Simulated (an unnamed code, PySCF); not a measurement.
Molecule: C2H6FGe, charge 0, multiplicity 2. SMILES: [CH3][Ge]([CH3])[F]
Geometry: optimised at B3LYP-D3(BJ)/def2-TZVP (unnamed code).

Unscaled harmonic wavenumbers (cm⁻¹) in rising order, each level at the stationary point that it reaches from this structure (no distance between atoms moves by over 0.3 Å); the order of modes can differ between levels, and a negative number is imaginary. B3LYP-D3(BJ)/def2-TZVP (PySCF, at the structure above): 95, 106, 159, 195, 196, 533, 575, 641, 706, 756, 793, 841, 1229, 1245, 1442, 1449, 1453, 1464, 3035, 3037, 3119, 3121, 3143, 3143.

HF/3-21G (unnamed code): 121, 131, 180, 222, 237, 626, 662, 805, 816, 863, 918, 950, 1458, 1472, 1616, 1622, 1623, 1631, 3185, 3187, 3251, 3253, 3274, 3274. Zero-point energy 50.6 against 46.4 kcal/mol; where all levels lie over 400 cm⁻¹, the wavenumbers are on average 1.120 times those of B3LYP-D3(BJ)/def2-TZVP.

B3LYP/6-31G* with LANL2DZ past Ar (unnamed code): 108, 118, 162, 188, 193, 523, 565, 653, 732, 783, 823, 870, 1284, 1303, 1480, 1486, 1488, 1500, 3056, 3057, 3138, 3139, 3158, 3158. Zero-point energy 47.1 against 46.4 kcal/mol; where all levels lie over 400 cm⁻¹, the wavenumbers are on average 1.019 times those of B3LYP-D3(BJ)/def2-TZVP.
